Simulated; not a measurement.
`C[SiH2][SiH2][SiH2][SiH2][SiH2][SiH2][SiH2][SiH2]C` with charge -1. The state is a doublet with charge -1. Geometry PBE-D4/def2-SVP, that of the neutral singlet; atoms count from 1.

Cartesian coordinates in Å:
```
C 1.219 -4.736 -2.536
Si 2.126 -3.624 -3.774
Si 0.851 -1.706 -4.277
Si 1.001 -0.161 -2.508
Si 0.377 -1.133 -0.457
Si 0.498 0.473 1.257
Si -0.808 2.350 0.704
Si -0.583 3.967 2.398
Si -1.263 2.988 4.429
C -3.017 2.288 4.262
H 0.244 -5.064 -2.946
H 1.032 -4.201 -1.584
H 1.823 -5.638 -2.312
H 2.400 -4.382 -5.049
H 3.456 -3.185 -3.213
H -0.598 -2.088 -4.459
H 1.324 -1.058 -5.555
H 2.420 0.333 -2.385
H 0.115 1.033 -2.761
H -1.035 -1.654 -0.559
H 1.279 -2.304 -0.156
H 0.035 -0.100 2.574
H 1.934 0.903 1.415
H -2.250 1.917 0.596
H -0.382 2.879 -0.641
H -1.417 5.184 2.078
H 0.862 4.391 2.467
H -0.291 1.887 4.772
H -1.208 4.009 5.539
H -3.062 1.517 3.466
H -3.345 1.823 5.214
H -3.737 3.091 4.002
```

The highest occupied level of the charge -1 doublet lies above zero (up to 1.75 eV). By energy differences it is unbound by 0.54 eV (vertical, against the charge 0 singlet, at PBE0-D4/def2-SVP) and held by the finite basis.

(1) Estimate the Mulliken populations of the heavy atoms from the PBE0/def2-SVP orbitals of the program.

(2) Where does the spin sit?

(3) And the Mayer bond orders between heavy atoms (over 0.3)?

## Answers

(1) 
```tsv
atom	charge (e)	spin (α − β)
C1	-0.30	-0.03
Si2	0.22	0.06
Si3	0.00	0.13
Si4	0.05	0.04
Si5	-0.01	0.21
Si6	-0.01	0.22
Si7	0.02	0.06
Si8	0.00	0.12
Si9	0.24	0.00
C10	-0.36	0.00
```
Mulliken values depend strongly on the basis.

(2) Summed by element: C -0.03, Si 0.84, H 0.19, of 1 unpaired in all. Largest on single atoms: Si6 0.22, Si5 0.21, Si3 0.13.

(3) C1–Si2 0.97 (1.90 Å); Si2–Si3 0.98 (2.36 Å); Si3–Si4 1.00 (2.35 Å); Si4–Si5 0.98 (2.35 Å); Si5–Si6 0.72 (2.35 Å); Si6–Si7 0.99 (2.35 Å); Si7–Si8 0.97 (2.35 Å); Si8–Si9 0.97 (2.36 Å); Si9–C10 0.99 (1.90 Å).
